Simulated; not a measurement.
`C=[CH][Ga]([F])[F]` + NH₃ → `[NH2][Ga]([F])[F]` + `C=C` at 600 K and 1 bar (ligand exchange at a Ga–C bond).

Gas-phase electronic energies from the program, PBE0-D4/def2-TZVP geometries. CCSD(T)/CBS adds triple-zeta CCSD(T) − MP2 to the extrapolated MP2 energy (def2 sets, frozen cores). This one scheme is used for every species. For Ga outer-core shells are correlated without core-valence functions, which leaves a few kJ/mol of doubt a bond. Scalar relativity is left out up to krypton. Each species was taken in one conformer, which may not be the lowest.

```csv
species,CCSD(T)/CBS energy (Eh),H − E (kJ/mol),S (J/(mol·K))
`C=[CH][Ga]([F])[F]`,-2201.50275,175.7,424.5
NH₃,-56.50880,112.4,219.5
`[NH2][Ga]([F])[F]`,-2179.54122,124.2,387.8
`C=C`,-78.48111,161.6,257.2
```

H − E and S are ideal-gas, rigid-rotor, harmonic terms from PBE0-D4/def2-TZVP, for one conformer and one mirror image of each species. 1 Eh = 2625.50 kJ/mol, R = 8.31446 J/(mol·K).

Question: By hand: ΔE, ΔH, ΔS and ΔG.

Answer: ΔE = (-2179.54122) + (-78.48111) − (-2201.50275) − (-56.50880) = -0.01078 Eh = -28.3 kJ/mol. Δ(H − E) = 124.2 + 161.6 − 175.7 − 112.4 = -2.3, so ΔH = -30.6 kJ/mol. ΔS = 387.8 + 257.2 − 424.5 − 219.5 = 1.0 J/(mol·K). ΔG = -30.6 − 600 × (1.0)/1000 = -31.2 kJ/mol.

Question: By hand: the equilibrium constant, and the temperature at which ΔG would vanish if ΔH and ΔS stayed fixed.

Answer: log₁₀ K = −ΔG/(RT ln 10) = 2.7. ΔH and −TΔS have one sign here, so there is no such temperature. One of them is within its doubt of zero, so this could turn.

The number of gas molecules stays the same, so ΔS is small and ΔH decides. A doubt of 5 kJ/mol in ΔE shifts log₁₀ K by 0.4 here. Other conformers and mirror images would add mixing entropy, several J/(mol·K) or more a flexible species. These are equilibria of isolated gas molecules and say nothing of rates. Largest T1 diagnostic: 0.014 (customary marks: 0.02 for closed shells, 0.045 for open ones).

Wall times of runs on species here (4 to 8 atoms): PBE0-D4/def2-TZVP relaxation (4 runs), 2.4 to 24 s each; PBE0-D4/def2-TZVP vibrational analysis (4 runs), 7.5 s to 1.8 min each. They ran on 2 to 4 threads of AMD EPYC 7R13 or Intel Xeon 6975P-C (where recorded). Some hosts were shared with other jobs. The program was a development build.
